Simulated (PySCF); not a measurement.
Isomers of C7H13Ga, from PBE0-D3(BJ)/def2-SVP geometry optimisation, gas phase in PySCF. One conformer each, no zero-point energy, no frequencies.

Question: Which isomer lies lower at this level?
A. `[CH2:1]1[CH2:2][CH2:3][Ga:4]([CH:5]2[CH2:6][CH2:7]2)[CH2:8]1` with C3–Ga4–C5–C6 -141°, C8–C1–C2–C3 52°, C1–C2–C3–Ga4 -36°, C2–C3–Ga4–C5 -168°, Ga4–C5–C6–C7 -109°: A = 3858, B = 906.5, C = 801.2 MHz, dipole 0.82 D
B. `[CH2:1]=[CH:2][CH2:3][Ga:4]1[CH2:5][CH2:6][CH2:7][CH2:8]1` with C1–C2–C3–Ga4 -83°, C2–C3–Ga4–C5 96°, C3–Ga4–C5–C6 -158°, Ga4–C5–C6–C7 -36°, C5–C6–C7–C8 52°, C6–C7–C8–Ga4 -36°: A = 2896, B = 956.4, C = 895.6 MHz, dipole 0.66 D

Answer: B. That is `C=C[CH2][Ga]1[CH2]CC[CH2]1`, 2.5 kcal/mol below the other.

```tsv
SMILES	mapped SMILES	E (Eh)	relative (kcal/mol)	relative (kJ/mol)	dipole (D)
C=C[CH2][Ga]1[CH2]CC[CH2]1	[CH2:1]=[CH:2][CH2:3][Ga:4]1[CH2:5][CH2:6][CH2:7][CH2:8]1	-2198.38067	0.0	0.0	0.66
C1C[CH2][Ga]([CH]2CC2)[CH2]1	[CH2:1]1[CH2:2][CH2:3][Ga:4]([CH:5]2[CH2:6][CH2:7]2)[CH2:8]1	-2198.37664	2.5	10.6	0.82
```

As drawn, the lower has a C=C bond outside aromatic rings, which the higher lacks; the higher has a three-membered ring, which the lower lacks.

Of two timed runs behind this (PBE0-D3(BJ)/def2-SVP geometry optimisation; inputs of 21 atoms), the shorter needed 2.4 min of wall time and the longer 17 min, on one thread of AMD EPYC 7R43 or Arm Neoverse N1. The hosts were shared with other jobs, which can slow a run.
